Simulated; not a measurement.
## Abstraction of H: SiHI3 + C4H5 → SiI3 + C4H6

Species: SiHI3 (triiodosilane) `I[SiH](I)I`, singlet; C4H5 `[CH2]C#CC`, doublet; SiI3 (triiodosilyl) `I[Si](I)I`, doublet; C4H6 (2-butyne) `CC#CC`, singlet. A radical takes H: the energy is the difference in strength between the Si–H bond broken and the C–H bond made.

Shapes, held fixed at every level: PBE0-D4/def2-TZVP. Programs: an electronic-structure code. Electronic energies: no zero-point or thermal term.

| level | kind | ΔE (kJ/mol) | core time (sum over the molecules) |
| --- | --- | --- | --- |
| SPW92/def2-TZVPP | LDA | -55.9 | 21 s |
| B3LYP-D4/def2-TZVPP | global hybrid | -42.6 | 64 s |
| BHLYP-D4/def2-TZVPP | global hybrid | -34.3 | 58 s |
| PBE0-D4/def2-TZVPP | global hybrid | -44.1 | 52 s |
| r2SCAN0-D4/def2-TZVPP | global hybrid | -32.7 | 82 s |
| wB97X-V/def2-TZVPP | range-separated hybrid | -35.4 | 95 s |
| B2PLYP/def2-TZVPP | double hybrid | -45.9 | 61 s |

B2PLYP/def2-TZVPP gives ΔE = -45.9 kJ/mol; the levels span -55.9 to -32.7. The median of the levels is -42.6. No measured value is set beside it here. Spin contamination: C4H5 (⟨S²⟩ up to 0.94). Open shells run unrestricted unless RO is named. For atoms past krypton def2 sets carry core potentials with scalar relativity. Correlated rows may include outer-core shells of I, which these sets cover unevenly. Core time is wall time times threads, on shared x86 and Arm servers, and rough.

Cost: 31 timed runs behind this (inputs of 4 to 10 atoms) took 1.1 to 92 s of wall time each (median 6 s), on 2 to 4 threads of AMD EPYC 7R13 or Intel Xeon 6975P-C (where recorded), plus one NVIDIA H100 GPU for one of the runs. Some hosts and some GPUs were shared, so the times are rough. The program was a development build.
